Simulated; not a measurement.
Dispersion coefficients C6 (hartree bohr^6) between ground-configuration atoms and ions, from the Casimir-Polder integral (3/pi) of alpha_A(iw) alpha_B(iw). All-electron calculation, scalar-relativistic Kohn-Sham, LB94 model potential, spin-polarised, spherical densities, finite nucleus; open shells are filled with parallel spins first (spin-orbit coupling, left out, can overturn this in heavy ions); Fermi nuclear charge, rms radius of each element as measured or else 0.836 A^(1/3) + 0.57 fm. Program: a radial shooting solver on a logarithmic mesh with Libxc functionals. Response by self-consistent Sternheimer equations with the Hartree and adiabatic LDA kernel, the relativistic mass of each level held fixed and spin-orbit coupling left out. For heavy and open-shell atoms this level of theory can miss by tens of per cent.

C6,Hs3+,Be+,N2+,Cs,Bk2+,Sg+,Sn,Cl+
Hs3+,95.37,,,,,,,
Be+,55.57,58.09,,,,,,
N2+,18.40,11.33,3.590,,,,,
Cs,372.2,421.4,75.67,3313,,,,
Bk2+,87.94,49.29,16.85,333.2,81.64,,,
Sg+,169.8,119.6,33.45,808.1,153.9,321.9,,
Sn,197.2,164.6,39.48,1138,176.8,394.9,508.9,
Cl+,62.34,38.87,12.24,258.4,56.83,114.3,135.4,41.89

Static polarisabilities (bohr^3): Hs3+ ([Rn] 5f14 6d4 7s1) 12.51, Be+ ([He] 2s1) 22.41, N2+ ([He] 2s2 2p1) 2.605, Cs ([Xe] 6s1) 237.0, Bk2+ ([Rn] 5f9) 11.28, Sg+ ([Rn] 5f14 6d3 7s2) 30.93, Sn ([Kr] 4d10 5s2 5p2) 49.97, Cl+ ([Ne] 3s2 3p4) 8.818. The combination rule 2 Ca Cb / ((alpha_b/alpha_a) Ca + (alpha_a/alpha_b) Cb) gives 119.3 for Be+-Sg+, against 119.6 from the integral.

Cost: 8 timed runs behind this took 0.25 to 4.5 s of wall time each (median 2.6 s), on one thread (processor not recorded).
